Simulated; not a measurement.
Gas-phase electronic energies from the program, PBE0-D4/def2-TZVP geometries. CCSD(T)/CBS adds triple-zeta CCSD(T) − MP2 to the extrapolated MP2 energy (def2 sets, frozen cores). This one scheme is used for every species. DFT in def2-TZVPP. One conformer a species, not always the lowest.

Reaction (ligand exchange at a B–C bond): `B[CH2][AlH][CH3]` + `N[SiH](F)F` → `BN[SiH](F)F` + `[CH3][AlH][CH3]`

CCSD(T)/CBS gives -88.9 kJ/mol.

Problem. Another level gave -86.2 kJ/mol. Which?
A. HF/def2-TZVPP
B. CCSD(T)/def2-TZVPP
C. r2SCAN/def2-TZVPP
D. BHLYP/def2-TZVPP

Solution. C. r2SCAN -86.2, CCSD(T)/def2-TZVPP -91.0, HF/def2-TZVPP -99.7, BHLYP -95.1 kJ/mol.

Largest T1 diagnostic among the species: 0.012.

At CCSD(T), def2-SVP lies −16.8 kJ/mol from the extrapolated value and def2-TZVPP −2.1 kJ/mol. Leaving LDA and LC-ωPBE aside and taking each functional with its dispersion term where it has one, the values, not all of them listed here, spread over 9.5 kJ/mol, from BHLYP-D4 to PBE-D4. In def2-TZVPP, CCSD(T) changes the Hartree–Fock value by +8.7 kJ/mol (the triples alone add +1.1 kJ/mol) and MP2 changes it by +9.9 kJ/mol.

CCSD(T)/CBS has its own doubt, a few kJ/mol and more with outer-core shells, so smaller differences from it don't rank the levels.

Wall-clock times of runs on species here: CCSD(T)/def2-TZVPP single point (4 runs), 2.5 s to 2.2 min each. They ran on 2 threads of various AMD EPYC and Intel Xeon processors (where recorded), plus one NVIDIA H100 GPU for one of the runs. Some shared hosts and GPUs; development build.
